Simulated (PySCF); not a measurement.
Compound: 4-(trifluoromethyl)phenol, C₇H₅F₃O.
SMILES with atom numbers: `[OH:1][c:2]1[cH:3][cH:4][c:5]([C:6]([F:7])([F:8])[F:9])[cH:10][cH:11]1` (hydrogens: H12 on O1; H13 on C3; H14 on C4; H15 on C10; H16 on C11)

Geometry (PBE0-D3(BJ)/def2-SVP, Å), atoms numbered from 1 in this order:
```
atom  x, y, z in Å
O1    -3.1050    0.3321   -0.6677
C2    -1.8007    0.1772   -0.3804
C3    -1.0019    1.3276   -0.3526
C4     0.3494    1.2237   -0.0605
C5     0.9258   -0.0218    0.2079
C6     2.3980   -0.1220    0.4735
F7     2.8402    0.9062    1.2068
F8     3.1123   -0.1173   -0.6616
F9     2.7120   -1.2468    1.1246
C10    0.1283   -1.1646    0.1829
C11   -1.2281   -1.0700   -0.1090
H12   -3.5427   -0.5259   -0.6565
H13   -1.4659    2.2933   -0.5596
H14    0.9677    2.1233   -0.0308
H15    0.5698   -2.1389    0.3999
H16   -1.8496   -1.9705   -0.1236
```

Theory: PySCF, PBE0-D3(BJ)/def2-SVP geometry optimisation, gas phase.

Take the most abundant isotopes and a rigid rotor. The values belong to one conformer with, in the numbering `[OH:1][c:2]1[cH:3][cH:4][c:5]([C:6]([F:7])([F:8])[F:9])[cH:10][cH:11]1`, H–O1–C2–C3 180°.

**Question.** What are A, B and C (MHz)?

**Answer.** Ia = 177.48, Ib = 804.84, Ic = 894.76 u·Å²; 505379 MHz·u·Å²/I gives A = 2847, B = 627.9, C = 564.8 MHz.

**Question.** What kind of rotor is it?

**Answer.** A near-prolate asymmetric top: κ = (2 × 627.9 − 2847 − 564.8)/(2847 − 564.8) = -0.94.

**Question.** Is it planar, by Δ = Ic − Ia − Ib?

**Answer.** Not planar: Δ = Ic − Ia − Ib = -87.56 u·Å². For a rigid frame Δ = −2 Σ m c², so Σ m c² = 43.78 u·Å² lies off the ab plane: 0.00 from hydrogen and 43.78 from heavier atoms. The atom farthest from that plane is 1.24 Å away.

**Question.** Give the other two planar moments, Paa and Pbb, and the rms extents of the mass along the axes.

**Answer.** Paa = Σ m a² = (Ib + Ic − Ia)/2 = 761.06 and Pbb = Σ m b² = (Ia + Ic − Ib)/2 = 133.71 u·Å². With the mass M = 162.03 u, the rms extents √(P/M) along a, b and c are 2.17, 0.91, 0.52 Å.

**Question.** List the rotational levels J(Ka,Kc) to J = 2 (MHz).

**Answer.** Above 0(0,0):
J = 1: 1(0,1) 1193, 1(1,1) 3412, 1(1,0) 3475
J = 2: 2(0,2) 3577, 2(1,2) 5735, 2(1,1) 5924, 2(2,1) 12583, 2(2,0) 12584
Those of J = 1 are B + C, A + C and A + B.

**Question.** Which lines would a microwave search look for?

**Answer.** The dipole components are |μa| = 3.08 D, |μb| = 1.37 D, |μc| = 0.06 D. The squared components, which scale the intensities, stand as 1.00 : 0.20 : 0.00 (a : b : c). Some lines, for components of 0.1 D or more:

```json
{"type": "a", "branch": "R", "J(Ka,Kc)": "1(0,1) ← 0(0,0)", "MHz": "1193", "lower level (cm⁻¹)": "0.000"}
{"type": "b", "branch": "Q", "J(Ka,Kc)": "1(1,0) ← 1(0,1)", "MHz": "2283", "lower level (cm⁻¹)": "0.040"}
{"type": "a", "branch": "R", "J(Ka,Kc)": "2(1,2) ← 1(1,1)", "MHz": "2322", "lower level (cm⁻¹)": "0.114"}
{"type": "b", "branch": "Q", "J(Ka,Kc)": "2(1,1) ← 2(0,2)", "MHz": "2347", "lower level (cm⁻¹)": "0.119"}
{"type": "a", "branch": "R", "J(Ka,Kc)": "2(0,2) ← 1(0,1)", "MHz": "2384", "lower level (cm⁻¹)": "0.040"}
{"type": "a", "branch": "R", "J(Ka,Kc)": "2(1,1) ← 1(1,0)", "MHz": "2449", "lower level (cm⁻¹)": "0.116"}
{"type": "b", "branch": "R", "J(Ka,Kc)": "1(1,1) ← 0(0,0)", "MHz": "3412", "lower level (cm⁻¹)": "0.000"}
{"type": "b", "branch": "R", "J(Ka,Kc)": "2(1,2) ← 1(0,1)", "MHz": "4542", "lower level (cm⁻¹)": "0.040"}
{"type": "b", "branch": "Q", "J(Ka,Kc)": "2(2,0) ← 2(1,1)", "MHz": "6660", "lower level (cm⁻¹)": "0.198"}
{"type": "b", "branch": "Q", "J(Ka,Kc)": "2(2,1) ← 2(1,2)", "MHz": "6848", "lower level (cm⁻¹)": "0.191"}
{"type": "b", "branch": "R", "J(Ka,Kc)": "2(2,1) ← 1(1,0)", "MHz": "9107", "lower level (cm⁻¹)": "0.116"}
{"type": "b", "branch": "R", "J(Ka,Kc)": "2(2,0) ← 1(1,1)", "MHz": "9172", "lower level (cm⁻¹)": "0.114"}
```

**Question.** Estimate the classical rotational partition function at 25 K, 200 K and 298.15 K.

**Answer.** Point group C1, symmetry number σ = 1; q = (√π/σ)·√((kT/h)³/(ABC)), k/h = 20836.6 MHz/K: 21000 at 25 K, 474000 at 200 K, 864000 at 298.15 K.

Stationary, but not proved a minimum. Constants of a rigid frame at the computed geometry: no zero-point averaging, no centrifugal distortion.

Time and hardware: the PBE0-D3(BJ)/def2-SVP geometry optimisation behind this (16 atoms in its input) took 2.7 min on one thread (processor not recorded).
